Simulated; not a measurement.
One elementary step

Start structure (CH11F2NO2Si2, singlet), relaxed at PBE0-D4/def2-TZVP:

```xyz
19
angstrom
Si 0.6388 0.4326 0.8028
O 0.0035 -0.9941 0.2074
Si 0.7497 -2.4756 0.2006
F 2.1449 -0.1877 1.0419
F 0.4014 0.7616 2.3647
C 1.0941 1.8029 -0.3734
H -1.7498 0.9594 -0.2548
N -1.3531 1.1001 0.6762
H -1.2514 -0.7956 -1.2422
O -1.9496 -0.3236 -1.7237
H 1.1086 -2.9120 1.5698
H -0.2615 -3.4099 -0.3629
H 1.9419 -2.4841 -0.6810
H 0.4433 1.8128 -1.2511
H 0.9960 2.7755 0.1183
H 2.1274 1.7013 -0.7050
H -1.4315 2.0769 0.9346
H -1.9099 0.5654 1.3341
H -1.7426 -0.4060 -2.6561
```

The step: CH₆F₂OSi₂ ([CH3][Si]([F])([F])[O][SiH3]) + H₂O + NH₃ → CH₅F₂NSi ([CH3][Si]([NH2])([F])[F]) + SiH₄O ([OH][SiH3]) + H₂O; bonds formed: O2–H9, H7–O10; dative contacts that become bonds: Si1–N8; bonds broken: Si1–O2, H7–N8, H9–O10. Program: an electronic-structure code. Basis: def2-TZVPP and def2-QZVPP. Cores are frozen in the correlated methods. Extrapolation: Hartree–Fock as exp(−7.88 √X), correlation as X^−2.97. Energies below are by CCSD(T) at an estimated basis limit (MP2 extrapolated from triple and quadruple zeta, plus CCSD(T) − MP2 in triple zeta).

Problem. What are the electronic barrier and the energy of the step, from the start structure to the end structure? (An estimate is asked for; the value comes from the calculation.)

Solution. By the calculation: Barrier 120.4 kJ/mol; step energy 46.6 kJ/mol (uphill); reverse barrier, their difference, 73.9 kJ/mol. Barrier and step energy count from the start structure, the reverse barrier from the end structure.

The saddle point: One imaginary mode of 1181i cm⁻¹.
| pair | start (Å) | saddle (Å) | end (Å) |
| --- | --- | --- | --- |
| Si1–N8 | 2.10 | 1.82 | 1.71 |
| O2–H9 | 1.93 | 1.18 | 0.98 |
| H7–O10 | 1.96 | 1.17 | 0.98 |
| Si1–O2 | 1.67 | 1.96 | 3.87 |
| H7–N8 | 1.02 | 1.33 | 1.96 |
| H9–O10 | 0.97 | 1.22 | 1.76 |

Zero-point energy (harmonic, PBE0-D4): ZPE is 362.9 kJ/mol at the start and 347.6 kJ/mol at the saddle, so the barrier goes from 120.4 to 105.1 kJ/mol.

T1 diagnostic: at most 0.012.

Labels in which every atom is bracketed show which atoms are joined, not bond orders.

For scale, one of the runs: CCSD(T)/def2-TZVPP, 424 basis functions, launched by `dft run in.yaml --threads 4 --pin off --events-out ev --progress --plain --max-ram 46080MiB --backend cuda --devices 0, --max-vram 37GiB`. Hardware: 4 CPU threads of an AMD EPYC 7R13 and a share of one NVIDIA H100, shared host. Wall time 30 s; peak host memory 0.93 GiB.
